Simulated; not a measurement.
Am94+, configuration 1s1 (the NIST ground configuration). All-electron calculation, Dirac Kohn-Sham, PBE, spin-unpolarised, spherical densities, point nucleus. Program: a radial shooting solver on a logarithmic mesh with Libxc functionals.

Normalised radial functions P(r) = r R(r) (large component), r in bohr:

| r | 2s1/2 | 2p1/2 |
|---|---|---|
| 0.0005297 | 0.8985 | 0.1494 |
| 0.0007009 | 1.0771 | 0.1880 |
| 0.00092 | 1.2764 | 0.2366 |
| 0.001217 | 1.5066 | 0.3022 |
| 0.001598 | 1.7494 | 0.3865 |
| 0.002114 | 2.0071 | 0.5027 |
| 0.002797 | 2.2502 | 0.6597 |
| 0.003672 | 2.4374 | 0.8655 |
| 0.004858 | 2.5252 | 1.1498 |
| 0.006428 | 2.4311 | 1.5273 |
| 0.008437 | 2.0787 | 1.9986 |
| 0.01116 | 1.3606 | 2.5928 |
| 0.01465 | 0.2753 | 3.2462 |
| 0.01939 | -1.1819 | 3.9113 |
| 0.02565 | -2.7512 | 4.4094 |
| 0.03367 | -3.9821 | 4.5301 |
| 0.04455 | -4.4732 | 4.1051 |
| 0.05895 | -3.9286 | 3.1291 |
| 0.07737 | -2.6605 | 1.9265 |
| 0.1024 | -1.2785 | 0.8636 |
| 0.1344 | -0.4170 | 0.2684 |
| 0.1778 | -0.0763 | 0.0474 |

2s1/2 (empty): eigenvalue -36532 eV, 1 radial node at r = 0.0155 bohr, <r> = 0.0510 bohr, 90 % of the charge inside 0.0807 bohr. 2p1/2 (empty): eigenvalue -36436 eV, 0 radial nodes, <r> = 0.0405 bohr, 90 % of the charge inside 0.0686 bohr.

Timing: the calculation behind this needed 0.03 s (wall time) on one thread (processor not recorded).
